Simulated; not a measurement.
Reactions of C4H7N, SMILES `C#CCCN`.

Calculated with an electronic-structure code (gas phase, PBE0-D4/def2-TZVP geometries, no zero-point term in ΔE). CBS: MP2 limit from def2 TZ/QZ plus the TZ coupled-cluster correction, frozen cores. This one scheme is used for every species. Functionals use def2-TZVPP. One conformer a species, not always the lowest.

| reaction | CCSD(T)/CBS(def2) (eV) |
| --- | --- |
| `C#CCCN` + `CCO` → `C#CCOCC` + CH₃NH₂ | 0.51 |
| `C#CCCN` + `N[SiH3]` → `C#CN[SiH3]` + `CCN` | ? |
| `C#CCCN` + CH₃OH → `C#COC` + `CCN` | 0.69 |
| `C#CCCN` + `N[SiH3]` → `NCC[SiH2]N` + `C#C` | -0.15 |
| `C#CCCN` + `CCCCC` → `C#CCCCCCCC` + NH₃ | -0.39 |
| `C#CCCN` + `NCN` → `NCNCN` + `C#CC` | 0.13 |
| `C#CCCN` + HCl → `C#CCCl` + CH₃NH₂ | ? |
| `C#CCCN` + `SS` → `NCSS` + `C#CC` | -0.20 |

Problem. Fill in the missing values. (An estimate is asked.)

Solution. Computed: `C#CCCN` + `N[SiH3]` → `C#CN[SiH3]` + `CCN`: +0.37 eV; `C#CCCN` + HCl → `C#CCCl` + CH₃NH₂: +0.48 eV.

Largest T1 diagnostic: 0.013, for `C#C`.

Wall-clock times of runs on species here: PBE0-D4/def2-TZVP vibrational analysis (16 runs), 1.5 s to 3.4 min each. They ran on 2 to 4 threads of various AMD EPYC, Arm Neoverse and Intel Xeon processors (where recorded). Some shared hosts; development build.
